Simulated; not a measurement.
Values are calculated unless marked as measured or tabulated.
Rn67+, 19 electrons, occupied as [Ar] 3d1. Code: a radial shooting solver on a logarithmic mesh with Libxc functionals. Model: non-relativistic Kohn-Sham, LDA (Slater exchange, Perdew-Wang correlation), spin-unpolarised, spherical densities, point nucleus; relativity is left out, which matters for an element this heavy.

Normalised radial functions P(r) = r R(r), r in bohr:

| r | 2s | 3s |
|---|---|---|
| 0.001247 | 0.5973 | 0.3060 |
| 0.001547 | 0.7218 | 0.3697 |
| 0.001936 | 0.8722 | 0.4467 |
| 0.002403 | 1.0379 | 0.5313 |
| 0.002982 | 1.2217 | 0.6251 |
| 0.003701 | 1.4184 | 0.7251 |
| 0.004593 | 1.6175 | 0.8258 |
| 0.005747 | 1.8081 | 0.9211 |
| 0.007132 | 1.9493 | 0.9893 |
| 0.008852 | 2.0115 | 1.0144 |
| 0.01099 | 1.9474 | 0.9706 |
| 0.01363 | 1.7037 | 0.8292 |
| 0.01706 | 1.2078 | 0.5513 |
| 0.02117 | 0.4655 | 0.1436 |
| 0.02628 | -0.5180 | -0.3831 |
| 0.03261 | -1.6518 | -0.9602 |
| 0.0408 | -2.7967 | -1.4696 |
| 0.05063 | -3.6221 | -1.6804 |
| 0.06284 | -3.9394 | -1.4230 |
| 0.07799 | -3.6395 | -0.6085 |
| 0.0968 | -2.8266 | 0.6324 |
| 0.1211 | -1.7646 | 1.9480 |
| 0.1503 | -0.8826 | 2.7133 |
| 0.1865 | -0.3329 | 2.6619 |
| 0.2315 | -0.0890 | 1.9323 |
| 0.2873 | -0.0156 | 1.0224 |
| 0.3595 | -0.0015 | 0.3603 |
| 0.4461 | -0.0001 | 0.0849 |
| 0.5537 | 0.0000 | 0.0118 |

2s: eigenvalue -19979.1 eV, 1 radial node at r = 0.0236 bohr, <r> = 0.0732 bohr, 90 % of the charge inside 0.112 bohr. 3s: eigenvalue -8051.9 eV, 2 radial nodes at r = 0.0226, 0.0872 bohr, <r> = 0.173 bohr, 90 % of the charge inside 0.250 bohr.

Time and hardware: the calculation behind this needed 0.05 s of wall time on one thread (processor not recorded).
